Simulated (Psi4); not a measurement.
C3H8GaN (SMILES CC#N.[CH3][GaH2]), singlet, at a GFN2-xTB geometry (such geometries of metal compounds can be far from the true shape), atoms displaced at random by about 0.03 Å a coordinate; B3LYP/STO-3G, gradient run with Psi4.

Here is a job for Psi4.
```
memory 2 GB

molecule {
0 1
Ga   -1.02521462    0.26116057    0.14298740
H    -1.43255154   -0.90006286    1.02103973
H    -1.59475822    0.18671425   -1.31618744
C    -0.61457444    2.06509085    1.00061240
H    -1.52709843    2.64858385    1.27495295
H    -0.13010017    2.66194841    0.33560787
H    -0.06950995    1.95193874    1.88115836
C     2.81585879   -1.82998769   -0.96916191
C     1.65766670   -1.14866321   -0.54921236
N     0.70665367   -0.49607633   -0.29277208
H     3.75241608   -1.40748828   -0.56648053
H     2.87238957   -1.89347567   -2.02274705
H     2.74702924   -2.87175175   -0.50828609
symmetry c1
no_reorient
no_com
}

set {
  basis sto-3g
}

gradient('b3lyp')
print_variables()
```

Question: What does Psi4 print? Leave out banner, timings and long lists.

Answer: 
```
gradient() will perform analytic gradient computation.

   => Loading Basis Set <=

    Name: STO-3G
    Role: ORBITAL
    Keyword: BASIS

         ---------------------------------------------------------
                                   SCF
               by Justin Turney, Rob Parrish, Andy Simmonett
                          and Daniel G. A. Smith
                              RKS Reference
         ---------------------------------------------------------

  ==> Geometry <==

    Molecular point group: c1
    Full point group: C1

    Geometry (in Angstrom), charge = 0, multiplicity = 1:

       Center              X                  Y                   Z               Mass
    ------------   -----------------  -----------------  -----------------  -----------------
         GA          -1.025214620000     0.261160570000     0.142987400000    68.925573500000
         H           -1.432551540000    -0.900062860000     1.021039730000     1.007825032230
         H           -1.594758220000     0.186714250000    -1.316187440000     1.007825032230
         C           -0.614574440000     2.065090850000     1.000612400000    12.000000000000
         H           -1.527098430000     2.648583850000     1.274952950000     1.007825032230
         H           -0.130100170000     2.661948410000     0.335607870000     1.007825032230
         H           -0.069509950000     1.951938740000     1.881158360000     1.007825032230
         C            2.815858790000    -1.829987690000    -0.969161910000    12.000000000000
         C            1.657666700000    -1.148663210000    -0.549212360000    12.000000000000
         N            0.706653670000    -0.496076330000    -0.292772080000    14.003074004430
         H            3.752416080000    -1.407488280000    -0.566480530000     1.007825032230
         H            2.872389570000    -1.893475670000    -2.022747050000     1.007825032230
         H            2.747029240000    -2.871751750000    -0.508286090000     1.007825032230

  Running in c1 symmetry.

  Rotational constants: A =      0.30024  B =      0.04322  C =      0.03891 [cm^-1]
  Rotational constants: A =   9000.87573  B =   1295.64009  C =   1166.58285 [MHz]
  Nuclear repulsion =  313.298337668875831

  Charge       = 0
  Multiplicity = 1
  Electrons    = 64
  Nalpha       = 32
  Nbeta        = 32

  ==> Algorithm <==

  SCF Algorithm Type is DF.
  DIIS enabled.
  MOM disabled.
  Fractional occupation disabled.
  Guess Type is SAD.
  Energy threshold   = 1.00e-08
  Density threshold  = 1.00e-08
  Integral threshold = 1.00e-12

  ==> Primary Basis <==

  Basis Set: STO-3G
    Blend: STO-3G
    Number of shells: 28
    Number of basis functions: 46
    Number of Cartesian functions: 47
    Spherical Harmonics?: true
    Max angular momentum: 2

  ==> DFT Potential <==

   => LibXC <=

    Version 7.1.2
    S. Lehtola, C. Steigemann, M. J. T. Oliveira, and M. A. L. Marques,  SoftwareX 7, 1–5 (2018) (10.1016/j.softx.2017.11.002)

   => Composite Functional: B3LYP <=

    B3LYP Hyb-GGA Exchange-Correlation Functional

    P. J. Stephens, F. J. Devlin, C. F. Chabalowski, and M. J. Frisch,  J. Phys. Chem. 98, 11623 (1994) (10.1021/j100096a001)

    Deriv               =              1
    GGA                 =           TRUE
    Meta                =          FALSE

    Exchange Hybrid     =           TRUE
    MP2 Hybrid          =          FALSE

   => Exchange Functionals <=

    0.0800   Slater exchange
    0.7200         Becke 88

   => Exact (HF) Exchange <=

    0.2000               HF

   => Correlation Functionals <=

    0.1900   Vosko, Wilk & Nusair (VWN5_RPA)
    0.8100   Lee, Yang & Parr

   => LibXC Density Thresholds  <==

    XC_HYB_GGA_XC_B3LYP:  1.00E-15

   => Molecular Quadrature <=

    Radial Scheme          =       TREUTLER
    Pruning Scheme         =           NONE
    Nuclear Scheme         =       TREUTLER

    Blocking Scheme        =         OCTREE
    BS radius alpha        =              1
[...]
  @DF-RKS Final Energy: -2073.95757253547208
    Total Energy =                      -2073.9575725354720817
[...]
         N            0.706653670000    -0.496076330000    -0.292772080000    14.003074004430
         H            3.752416080000    -1.407488280000    -0.566480530000     1.007825032230
         H            2.872389570000    -1.893475670000    -2.022747050000     1.007825032230
         H            2.747029240000    -2.871751750000    -0.508286090000     1.007825032230

  Nuclear repulsion =  313.298337668875831

  ==> Basis Set <==

  Basis Set: STO-3G
    Blend: STO-3G
    Number of shells: 28
    Number of basis functions: 46
    Number of Cartesian functions: 47
    Spherical Harmonics?: true
    Max angular momentum: 2

  ==> DFJKGrad: Density-Fitted SCF Gradients <==

    Gradient:                    1
    J tasked:                  Yes
    K tasked:                  Yes
    wK tasked:                  No
    Integrals threads:           1
    Schwarz Cutoff:          1E-12
    Fitting Condition:       1E-10

   => Auxiliary Basis Set <=

  Basis Set: (STO-3G AUX)
    Blend: DEF2-UNIVERSAL-JKFIT
    Number of shells: 208
    Number of basis functions: 712
    Number of Cartesian functions: 891
    Spherical Harmonics?: true
    Max angular momentum: 5

  ==> DFT Potential <==

   => LibXC <=

    Version 7.1.2
    S. Lehtola, C. Steigemann, M. J. T. Oliveira, and M. A. L. Marques,  SoftwareX 7, 1–5 (2018) (10.1016/j.softx.2017.11.002)

   => Composite Functional: B3LYP <=

    B3LYP Hyb-GGA Exchange-Correlation Functional

    P. J. Stephens, F. J. Devlin, C. F. Chabalowski, and M. J. Frisch,  J. Phys. Chem. 98, 11623 (1994) (10.1021/j100096a001)

    Deriv               =              1
    GGA                 =           TRUE
    Meta                =          FALSE

    Exchange Hybrid     =           TRUE
    MP2 Hybrid          =          FALSE

   => Exchange Functionals <=

    0.0800   Slater exchange
    0.7200         Becke 88

   => Exact (HF) Exchange <=

    0.2000               HF

   => Correlation Functionals <=

    0.1900   Vosko, Wilk & Nusair (VWN5_RPA)
    0.8100   Lee, Yang & Parr

   => LibXC Density Thresholds  <==

    XC_HYB_GGA_XC_B3LYP:  1.00E-15

   => Molecular Quadrature <=

    Radial Scheme          =       TREUTLER
    Pruning Scheme         =           NONE
    Nuclear Scheme         =       TREUTLER

    Blocking Scheme        =         OCTREE
    BS radius alpha        =              1
    Pruning alpha          =              1
    Radial Points          =             75
    Spherical Points       =            302
    Total Points           =         277974
    Total Blocks           =           2140
    Max Points             =            256
    Max Functions          =             43
    Weights Tolerance      =       1.00E-15

  -Total Gradient:
     Atom            X                  Y                   Z
    ------   -----------------  -----------------  -----------------
       1       -0.032925810693     0.027747718504     0.017367083334
       2       -0.010282864729    -0.040305211342     0.026767322231
       3       -0.018883153798    -0.005798427662    -0.053052062256
       4        0.088767590687     0.069961853217     0.010927968588
       5       -0.006693621927     0.015099774869     0.003785052289
       6       -0.045091564974    -0.044129847834     0.047987685439
       7       -0.030314810002     0.004381959797    -0.039255670868
       8       -0.040605200707     0.058632987630    -0.044618492948
       9        0.014336963840    -0.021566754735    -0.004133691825
      10        0.092003256730    -0.046916158223    -0.026130036664
      11       -0.000622428228    -0.006929983521     0.000949894763
      12       -0.003794550865     0.005102633632     0.042316817600
      13       -0.005861034349    -0.015349041294     0.017006647096

  Variable Map:
  ----------------------------------------------------------------------------
[...]
  Array Variable Map:
  ----------------------------------------------------------------------------
[...]
[...]
```
